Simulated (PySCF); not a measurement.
Method used: delta-SCF UKS SCAN, pcX-2 on the ionised atom, pcseg-1 elsewhere, spin-free X2C in PySCF 2.14.0. Geometries: PBE0-D3(BJ)/def2-SVP; isolated species, one conformer each. Values against the vacuum level.

Question: Rank by computed C 1s binding energy, lowest first.
A. C1 in `[CH3:1][CH2:2][CH2:3][O:4][BH:5][O:6][CH3:7]`
B. C5 in `[CH3:1][C:2]([CH3:3])([CH3:4])[c:5]1[cH:6][n:7][nH:8][cH:9]1`
C. C5 in `[OH:1][BH2-:2][O+:3]1[CH2:4][CH2:5][CH2:6][CH2:7]1`
D. C7 in `[CH3:1][O:2][BH:3][CH2:4][CH2:5][O:6][CH3:7]`
E. C4 in `[CH3:1][CH2:2][C@H:3]([CH3:4])[B:5]([OH:6])[OH:7]`

Answer: B (289.98 eV), E (290.39 eV), A (290.83 eV), C (291.34 eV), D (291.93 eV).

From the lowest up, the atoms are bonded to: 2 C (aromatic in the SMILES) and C (289.98); C and 3 H (290.39); C and 3 H (290.83); 2 C and 2 H (291.34); O and 3 H (291.93).

Question: Rank by computed O 1s binding energy, lowest first.
A. O1 in `[OH:1][BH2-:2][O+:3]1[CH2:4][CH2:5][CH2:6][CH2:7]1`
B. O4 in `[CH3:1][CH2:2][CH2:3][O:4][BH:5][O:6][CH3:7]`
C. O6 in `[CH3:1][O:2][BH:3][CH2:4][CH2:5][O:6][CH3:7]`
D. Oxygen in `CC[C@H](C)B(O)O`

Answer: A (537.65 eV), C (538.05 eV), B (538.36 eV), D (539.01 eV).

From the lowest up, the atoms are bonded to: H and B (537.65); 2 C (538.05); C and B (538.36); H and B (539.01).

Question: Order these sites by rising B 1s binding energy.
A. Boron in `O[BH2-][O+]1CCCC1`
B. Boron in `CCCOBOC`
C. Boron in `COBCCOC`

Answer: A (195.35 eV), C (196.23 eV), B (196.80 eV).

From the lowest up, the atoms are bonded to: 2 O and 2 H (195.35); O, C and H (196.23); 2 O and H (196.80).

1 of these hole states is spin-contaminated (⟨S²⟩ 0.88, against 0.75; counted from 0.85) and less certain.

Timing: 5 timed runs behind this (inputs of 18 to 21 atoms) took 53 s to 3.1 min of wall time each (median 70 s), on one thread of various Arm Neoverse processors. The hosts were shared, so the times are rough.
